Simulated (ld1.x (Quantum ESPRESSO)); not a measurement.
Before and after: TM potential for uranium (U)

ld1.x (Quantum ESPRESSO) 7.5 input, shortened:

```
&input
   title='U', zed=92., rel=1, dft='PBE', iswitch=3,
   config='[Rn] 5f3 6d1 7s1.5 7p0'
 /
 &inputp
   pseudotype=2, tm=.true., lloc=0,
   nlcc=.false.
 /
4
6P  2  1   6.00   0.00  2.20  2.20  0.0
6D  3  2   1.00   0.00  3.30  3.30  0.0
5F  4  3   3.00   0.00  1.05  1.05  0.0
6S  1  0   2.00   0.00  1.50  1.50  0.0
 &test
   configts(1)='5f3 6s2 6p6 6d1 7s1.5 7p0'
 /
```

Occupied shells without a wave of their own: 7s. They enter only through the test configuration that unscreens the potential.

All-electron outer shells of the reference configuration (PBE, scalar-relativistic, ld1.x):

| shell | level (eV) | outermost node (bohr) | outermost maximum (bohr) |
| --- | --- | --- | --- |
| 5p | -210.11 | 0.41 | 0.71 |
| 5d | -101.87 | 0.43 | 0.80 |
| 6s | -50.76 | 0.78 | 1.35 |
| 6p | -26.14 | 0.89 | 1.61 |
| 7s | -6.68 | 1.75 | 3.42 |
| 5f | -6.23 | 0.44 | 1.05 |
| 6d | -4.99 | 1.07 | 2.38 |
| 7p | -3.15 | 2.20 | 4.67 |

Change: all radii scaled by about 1.11 (s 1.66, p 2.44, d 3.66, f 1.16 bohr).

Cutoffs: the cutoffs (Ry, on a coarse ladder) from which the occupation-weighted sum of valence levels, in a spherical-Bessel basis at the reference potential, stays within 10 and 1 mRy of its value at 400 Ry; they do not see the model core or the augmentation charge, which bear on the density cutoff. Errors are all-electron minus pseudo energies relative to the spin-unpolarised reference configuration.

**Question.** What does the change do?

**Answer.** The potential gets softer (160 Ry and 180 Ry → 140 Ry and 160 Ry); of the 6 tests that both files solve, the error grows in 6 and shrinks in 0 by more than 15 % and 0.3 meV (median size 85.5 → 115.7 meV); neither file shows a bound ghost at the reference potential, the only one tested. A larger radius leaves more room for a smooth pseudo-wave, so fewer plane waves are needed. More of the atom is replaced by a form fitted at one configuration, so other configurations suffer.

```tsv
quantity	base	changed
cutoff, loose	160 Ry	140 Ry
cutoff, tight	180 Ry	160 Ry
loose cutoff by channel (10 mRy a level)	p 21 Ry, d 8 Ry, f 140 Ry, s 45 Ry	p 15 Ry, d 8 Ry, f 120 Ry, s 45 Ry
bound ghosts	none	none
largest miss of a reference level, eV	0.07	0.10
tests counted (converged, no solver errors)	6 of 7	6 of 7
error for 5f3 6s2 6p6 6d1 7s2 7p0, meV [ΔE -2.72 eV]	+34	+46
error for 5f3 6s2 6p6 6d1 7s1 7p0, meV [ΔE 3.99 eV]	-44	-60
error for 5f3 6s2 6p6 6d1 7s0 7p0, meV [ΔE 16.03 eV]	-167	-228
error for 5f3 6s2 6p6 6d0 7s0 7p0, meV [ΔE 34.18 eV]	-228	-309
error for 5f3 6s2 6p5 6d1 7s2 7p0, meV [ΔE 24.87 eV]	+19	+35
error for 5f3 6s2 6p6 6d2 7s0 7p0, meV [ΔE 5.50 eV]	-127	-172
```

Base: Tests not counted: 5f4 6s2 6p6 6d0 7s2 7p0 (pseudo-atom not self-consistent, printed error -1369 eV). The 7s level has no wave, so the channel is fitted at the deeper level alone: the likely source of the large errors. Changed file: Tests not counted: 5f4 6s2 6p6 6d0 7s2 7p0 (pseudo-atom not self-consistent, printed error -1358 eV). The 7s level has no wave, so the channel is fitted at the deeper level alone: the likely source of the large errors.

Time and hardware: of two timed runs behind this, the shorter took 4.2 s of wall time and the longer 4.3 s, on one thread (processor not recorded).
